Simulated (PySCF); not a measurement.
**Structure revision by computed shifts**

A compound C5H9NOSi gives the data below (simulated from a calculation) and was assigned the structure `N#CCO[SiH]1CCC1`.

¹³C{¹H} NMR (computed): δ 126.6 (C), 69.3 (CH), 61.2 (CH3), 21.3 (CH2), -2.0 (C).

¹H NMR (400 MHz, computed): δ 4.12 (s, 3H), 3.57 (s, 3H), 3.49 (m, 1H), 1.33 (m, 1H), 0.99 (m, 1H).

How the numbers were obtained: structure optimised with GFN2-xTB, σ from GIAO-PBE0/pcSseg-1, in PySCF 2.14 (non-relativistic Hamiltonian, isolated molecule, one conformer, averaged over atoms made equivalent by symmetry, fast rotation or ring inversion).

Referencing at the same level of theory: TMS for ¹H and ¹³C.

Q: Compare with the shifts computed for the proposed structure, pairing carbons in order of shift.

A: Numbering as in the mapped SMILES `[N:1]#[C:2][CH2:3][O:4][SiH:5]1[CH2:6][CH2:7][CH2:8]1`. Hydrogens are named by the atom that carries them.

```tsv
atom	computed for proposal	given list	difference
C2	120.8	126.6	-5.8
C3	51.5	69.3	-17.8
C6	22.9	61.2	-38.3
C8	22.9	21.3	+1.6
C7	15.1	-2.0	+17.1
```

The rms difference is 20.6 ppm and the largest -38.3 ppm at C6 (sp3 CH2 bonded to Si). The proposal also would give 4 carbon signals, not 5. The carbon types in order of shift don't match either: C, CH2, CH2, CH2, CH2 for the proposal against C, CH, CH3, CH2, C in the data. The proposal doesn't fit.

Q: Which isomer fits?

A: `CO[C@@H]1C[C@@]1([SiH3])C#N`.

1. Carbon types of the structure: 2 × C, 1 × CH, 1 × CH2, 1 × CH3, leaving 3 H on heteroatoms.
2. δC 126.6: nitrile carbon; typical of a nitrile.
3. δC 69.3, 21.3, -2.0: three-membered-ring carbon.
4. δC 61.2: methyl carbon bonded to O; pulled downfield by the heteroatom.
5. δH 3.57: hydrogen on a methyl carbon bonded to O; its carbon carries O, which withdraws density.

Other isomers checked: NCc1coc([SiH3])c1 (rms 73.9 ppm).

The shifts were computed for this structure.

Shifts are as computed. Against solution values, carbons near 30 ppm lie about +3 ppm off and those near 130 ppm about +5 ppm. Of 1211 compounds with measured shifts, 218 miss one by over three times the rms of a fit or turn the order of signals round; such compounds aren't used in these exercises. Multiplicities follow the n + 1 count of equivalent neighbours, as no J values were calculated; m marks all less simple cases, F and P coupling included.

Timing: 3 timed runs behind this (PBE0/pcSseg-1 NMR shielding; inputs of 17 atoms) needed 36 to 60 s of wall time each, on one thread of various Arm Neoverse and Intel Xeon processors. The hosts were shared with other jobs, which can slow a run.
